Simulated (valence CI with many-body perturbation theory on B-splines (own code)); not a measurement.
# Which ion has this spectrum?

A relativistic CI+MBPT calculation for an atom or ion with 51 electrons gives these levels (cm⁻¹):

```
   J  Parity       E     g
 5/2     odd       0  0.79
 7/2     odd  358335  0.99
 5/2     odd  372998  0.91
 3/2     odd  382160  0.83
 1/2     odd  405245  0.04
15/2     odd  406565  0.98
 9/2     odd  423499  1.00
11/2     odd  436527  0.99
13/2     odd  443565  0.98
 7/2     odd  469622  1.02
 9/2     odd  496800  1.03
 5/2     odd  514607  1.18
11/2     odd  531228  1.05
 3/2     odd  537665  1.42
```

The energies are calculated, and their last digits are not significant.

(1) Which is it?
A. Lv65+
B. Cn61+
C. Og67+
D. Mc64+

## Answers

(1) D. Mc64+, ground level (4f5/2^5) J=5/2.

Timing: the calculation behind this needed 4.2 min of wall time on one thread of Intel Xeon at 2.3 GHz. The host was shared with other jobs, which can slow a run.
